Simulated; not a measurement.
Species: Hs. Configuration: [Rn] 5f14 6d6 7s2. All-electron calculation, Dirac Kohn-Sham, BLYP, spin-unpolarised, spherical densities, finite nucleus; open shells fill j = l - 1/2 first; Fermi nuclear charge, rms radius 5.97 fm (estimated from 0.836 A^(1/3) + 0.57 fm). Program: a radial shooting solver on a logarithmic mesh with Libxc functionals.

Unscreened Slater integrals over Kohn-Sham orbitals (eV). Large and small components are both included.

integral,value
"F0(6d5/2,6d5/2)",11.201
"F2(6d5/2,6d5/2)",5.7086
"F4(6d5/2,6d5/2)",3.7310
"F0(6d5/2,6d3/2)",11.732
"F2(6d5/2,6d3/2)",5.9883
"G2(6d5/2,6d3/2)",5.9552
"G4(6d5/2,6d3/2)",3.9082
"F0(6d5/2,7s1/2)",9.5979
"G2(6d5/2,7s1/2)",3.7999
"F0(6d5/2,5f7/2)",14.511
"F2(6d5/2,5f7/2)",3.8850
"F4(6d5/2,5f7/2)",1.8683
"G1(6d5/2,5f7/2)",1.3984
"G3(6d5/2,5f7/2)",1.1960
"G5(6d5/2,5f7/2)",0.94576
"F0(6d3/2,6d3/2)",12.344
"F2(6d3/2,6d3/2)",6.3723
"F0(6d3/2,7s1/2)",9.8954
"G2(6d3/2,7s1/2)",3.4540
"F0(6d3/2,5f7/2)",15.739
"F2(6d3/2,5f7/2)",4.6129
"G3(6d3/2,5f7/2)",1.5552
"G5(6d3/2,5f7/2)",1.2189
"F0(7s1/2,7s1/2)",8.7186
"F0(7s1/2,5f7/2)",11.221
"G3(7s1/2,5f7/2)",0.45134
"F0(5f7/2,5f7/2)",30.205
"F2(5f7/2,5f7/2)",15.272
"F4(5f7/2,5f7/2)",10.121
"F6(5f7/2,5f7/2)",7.4954

Timing: the calculation behind this took 0.21 s of wall time on one thread (processor not recorded).
